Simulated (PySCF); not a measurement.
Choosing a molecule for a target property.

All species are isolated and taken at one optimised geometry, non-relativistic unless stated; the electronic structure was computed with PySCF and density fitting.

Dipoles, sizes and rotational constants follow the conformer. The torsions of the flexible species, by atom-mapped SMILES:
- `[CH3:1][CH:2]([CH3:3])[C@@H:4]1[CH2:5][PH2+:6][C@@H:7]1[CH3:8]`: C1–C2–C4–C5 47°
- `[CH3:1][C:2](=[O:3])[c:4]1[cH:5][cH:6][cH:7][s:8]1`: C1–C2–C4–C5 178°
- `[O:1]=[C:2]([F:3])[C:4]([F:5])([F:6])[C:7]([F:8])([F:9])[C:10](=[O:11])[F:12]`: O1–C2–C4–F5 152°, C2–C4–C7–F8 -41°, C4–C7–C10–O11 -86°
- `[CH3:1][C:2]([CH3:3])([CH3:4])[CH:5]1[CH2:6][PH2+:7][CH2:8]1`: C1–C2–C5–C6 -178°
- `[CH3:1][O:2][Si@H:3]([SiH2:4][OH:5])[n:6]1[cH:7][cH:8][cH:9][cH:10]1`: C1–O2–Si3–Si4 -52°, O2–Si3–Si4–O5 74°, O2–Si3–N6–C7 64°, H–O5–Si4–Si3 175°
- `[CH3:1][N:2]([CH3:3])[SiH2:4][SiH2:5][SiH2:6][F:7]`: C1–N2–Si4–Si5 -160°, N2–Si4–Si5–Si6 148°, Si4–Si5–Si6–F7 17°

Question: Wanted: HOMO–LUMO gap between 7.5 eV and 7.7 eV (PBE0/pcSseg-1) and smallest rotational constant above 0.9 GHz (GFN2-xTB), at GFN2-xTB geometries. Which candidate meets both?
A. `CC(=O)c1cccs1`
B. `CC(C)[C@@H]1C[PH2+][C@@H]1C`
C. `CC(C)(C)C1C[PH2+]C1`
D. `O=C(F)C(F)(F)C(F)(F)C(=O)F`

Answer: B. Computed values:
| species | HOMO–LUMO gap | smallest rotational constant |
| --- | --- | --- |
| CC(=O)c1cccs1 | 5.47 eV | 1.036 GHz |
| CC(C)(C)C1C[PH2+]C1 | 7.42 eV | 0.978 GHz |
| CC(C)[C@@H]1C[PH2+][C@@H]1C | 7.64 eV | 1.129 GHz |
| O=C(F)C(F)(F)C(F)(F)C(=O)F | 7.81 eV | 0.744 GHz |

Question: Wanted: dipole moment above 3.2 D (PBE0/pcSseg-1) and HOMO energy above -7 eV (PBE0/pcSseg-1), at GFN2-xTB geometries. Which candidate meets both?
A. `FC(C(C(F)(F)C(=O)F)(F)F)=O`
B. `CC(=O)c1cccs1`
C. `CO[Si@H]([SiH2]O)n1cccc1`
D. `CN(C)[SiH2][SiH2][SiH2]F`

Answer: C. Computed values:
| species | dipole moment | HOMO energy |
| --- | --- | --- |
| FC(C(C(F)(F)C(=O)F)(F)F)=O | 1.46 D | -10.09 eV |
| CN(C)[SiH2][SiH2][SiH2]F | 2.41 D | -6.41 eV |
| CC(=O)c1cccs1 | 3.09 D | -7.32 eV |
| CO[Si@H]([SiH2]O)n1cccc1 | 3.40 D | -6.08 eV |

Cost: 6 timed runs behind this (PBE0/pcSseg-1 NMR shielding; inputs of 12 to 24 atoms) took 24 s to 3.4 min of wall time each (median 37 s), on one thread of Arm Neoverse V1 or Intel Xeon 6975P-C (where recorded). Some hosts were shared, so the times are rough.
